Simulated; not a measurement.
An input meant for Nb(NEt)(OMe)3 (C₅H₁₄NNbO₃) (charge 0, singlet; atoms displaced at random, 0.15 Å in each coordinate).

```yaml
crystal:
  periodic: [false, false, false]
  atoms:
    - {symbol: Nb, position_ang: [-0.189816, 1.203230, -2.535934]}
    - {symbol: N, position_ang: [-0.066541, 0.950082, 1.113921]}
    - {symbol: C, position_ang: [0.614569, 0.669260, 4.808403]}
    - {symbol: C, position_ang: [1.030494, -2.381978, 5.865484]}
    - {symbol: H, position_ang: [1.875849, 1.688889, 4.989885]}
    - {symbol: H, position_ang: [-1.804620, 0.729508, 6.304839]}
    - {symbol: H, position_ang: [1.955542, -3.338056, 8.799187]}
    - {symbol: H, position_ang: [0.117100, -4.717260, 4.954309]}
    - {symbol: H, position_ang: [3.606288, -2.877438, 4.591681]}
    - {symbol: O, position_ang: [2.869098, -0.387157, -4.313965]}
    - {symbol: C, position_ang: [5.227067, -3.428817, -3.790371]}
    - {symbol: H, position_ang: [5.458676, -5.372119, -4.353625]}
    - {symbol: H, position_ang: [6.262824, -2.390598, -1.300905]}
    - {symbol: H, position_ang: [7.553204, -1.128340, -4.682372]}
    - {symbol: O, position_ang: [-0.298415, 5.051835, -3.874288]}
    - {symbol: C, position_ang: [-0.934168, 7.556885, -2.116639]}
    - {symbol: H, position_ang: [-0.438520, 7.122655, -0.537136]}
    - {symbol: H, position_ang: [-2.764778, 8.555927, -2.879583]}
    - {symbol: H, position_ang: [0.801121, 8.977921, -3.127082]}
    - {symbol: O, position_ang: [-3.647562, -1.244469, -3.061410]}
    - {symbol: C, position_ang: [-6.374150, -3.203182, -2.148693]}
    - {symbol: H, position_ang: [-6.021737, -3.692778, 0.734844]}
    - {symbol: H, position_ang: [-6.943665, -5.868672, -2.746850]}
    - {symbol: H, position_ang: [-8.828260, -2.099815, -2.660251]}
basis:
  gaussian: {orbitals: def2-SVPD}
hamiltonian: {xc: {name: HF}}
correlation: {method: rpa}
```

```sh
$ dft run in.yaml --threads 2 --pin off --events-out ev --progress --plain --max-ram 20480MiB --backend cuda --devices 0, --max-vram 18GiB
```

Output, abridged:

```
Functional definition: HF
3302 factors; integrals over basis functions are off by at most 1.2e-3 eV
mean field evaluation 1: about -14212.6043 eV, gradient 1.5e2 eV
mean field evaluation 2: about -14212.6475 eV, gradient 1.6e2 eV
mean field evaluation 4: about -13744.7160 eV, gradient 2.8e2 eV
mean field evaluation 8: about -14336.7624 eV, gradient 3.7e1 eV
mean field evaluation 16: about -14365.6225 eV, gradient 5.4e-1 eV
mean field evaluation 32: about -14365.8412 eV, gradient 8.1e-2 eV
mean field evaluation 64: about -14365.9316 eV, gradient 5.0e-2 eV
mean field evaluation 96: about -14365.9316 eV, gradient 5.3e-3 eV
mean field evaluation 128: about -14365.9316 eV, gradient 1.5e-2 eV
mean field evaluation 160: about -14365.9316 eV, gradient 1.0e-1 eV
mean field evaluation 192: about -14365.9321 eV, gradient 1.8e-6 eV
mean field evaluation 224: about -14365.9085 eV, gradient 5.2e-4 eV
mean field evaluation 256: about -14365.3368 eV, gradient 2.0e0 eV
mean field evaluation 288: about -14227.0343 eV, gradient 1.5e2 eV
mean field evaluation 320: about -14279.8217 eV, gradient 8.2e1 eV
mean field evaluation 352: about -14365.7269 eV, gradient 4.4e0 eV
mean field evaluation 384: about -14365.9301 eV, gradient 3.2e-1 eV
mean field evaluation 416: about -14365.9314 eV, gradient 4.4e-2 eV
mean field evaluation 448: about -14365.9061 eV, gradient 1.1e0 eV
mean field evaluation 480: about -14365.9302 eV, gradient 2.1e-3 eV
mean field evaluation 512: about -14365.8062 eV, gradient 9.7e-3 eV
mean field evaluation 544: about -12714.2239 eV, gradient 3.8e2 eV
mean field evaluation 576: about -14365.8970 eV, gradient 1.4e0 eV
mean field -14365.93209221 eV, -527.9382668104 hartree, gradient 8.7e-10 eV, S^2 0.000000; 21 other end points of the search recorded, 0 dependent functions left out; unrestricted orbitals would lower it
mean field evaluation 608: about -14417.4479 eV, gradient 1.0e0 eV
mean field evaluation 640: about -14417.7884 eV, gradient 4.5e-2 eV
unrestricted determinant -14417.79004683 eV, -529.8440114920 hartree, S^2 17.0230
9 core orbitals not correlated: weight in the atoms' cores, before any rotation towards them, 1.000 or more for the frozen orbitals, at most 0.000 for the correlated occupied ones
reference -14365.93209221 eV, -527.9382668104 hartree; 35, 35 occupied and 291, 291 virtual orbitals, 3302 factors
Total energy: -14427.00397428 eV, -530.1826170804 hartree
```

In this input the geometry is stretched to more than twice its size. The calculation finished and met its thresholds. The result belongs to that input, not to the species as meant.

In the def2 sets Nb takes a core potential; there is no spin–orbit coupling. Correlated methods freeze 9 core orbitals; core or outer-core shells of Nb are correlated, in sets that lack core-valence functions. The restricted singlet (for correlated methods, its reference) is unstable: a solution with broken spin symmetry lies lower.

Cost: the run behind this (24 atoms in its input) took 85 s on one NVIDIA H100 GPU, with 2 threads of AMD EPYC 7R13. The host and GPU were shared with other jobs. The program was a development build.
